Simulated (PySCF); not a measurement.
**Question.** What does the PBE0-D3(BJ)/def2-SVP structure of `CO[SiH2]OCO[SiH3]` look like in three dimensions?

**Answer.** 
```xyz
17
C2H10O3Si2 angstrom
C     -3.3797    0.7359    0.6375
O     -2.1052    0.1607    0.6821
Si    -0.8458    0.4564   -0.3455
O      0.5631    0.0233    0.4151
C      1.0790   -1.2703    0.5533
O      2.4485   -1.2529    0.3834
Si     3.2284   -0.1028   -0.5553
H     -3.8755    0.5790    1.6074
H     -3.3405    1.8248    0.4485
H     -4.0107    0.2756   -0.1441
H     -0.7486    1.9119   -0.6403
H     -0.9816   -0.3631   -1.5876
H      0.6104   -1.9495   -0.1909
H      0.8577   -1.6481    1.5665
H      2.5909    0.0181   -1.9041
H      4.6132   -0.6275   -0.7059
H      3.2773    1.2408    0.0881
```

Any rigid rotation of these coordinates is as good. Atoms count from 1 in this order. The O–Si distances run from 1.652 Å (O2–Si3, drawn single) to 1.677 Å (O6–Si7, drawn single), a spread of 0.025 Å. Of the pairs four or more bonds apart, Si3···Si7 is among the closest relative to their van der Waals radii: 4.12 Å, 98 % of the sum of Bondi's values. Si3 (oxygen-bound silicon) is tetrahedral (angles from 106.9° to 112.2°). Si7 (oxygen-bound silicon) is distorted tetrahedral (angles from 104.3° to 113.1°).

Bonds between heavy atoms (Å): C1–O2 1.399, O2–Si3 1.652, Si3–O4 1.659, O4–C5 1.400, C5–O6 1.380, O6–Si7 1.677.

Method: PBE0-D3(BJ)/def2-SVP geometry optimisation, gas phase (PySCF).

Point group: C1 (no symmetry element, even within 0.4 Å). Whether it is a minimum is left open (no frequencies). One conformer, not necessarily the lowest (C1–O2–Si3–O4 159°, O2–Si3–O4–C5 80°, Si3–O4–C5–O6 140°, O4–C5–O6–Si7 -27°).

The run took 6.5 min of wall time on Arm Neoverse N1, one thread (shared host), and the process peaked at 0.62 GiB of memory. These figures are those of the optimisation.
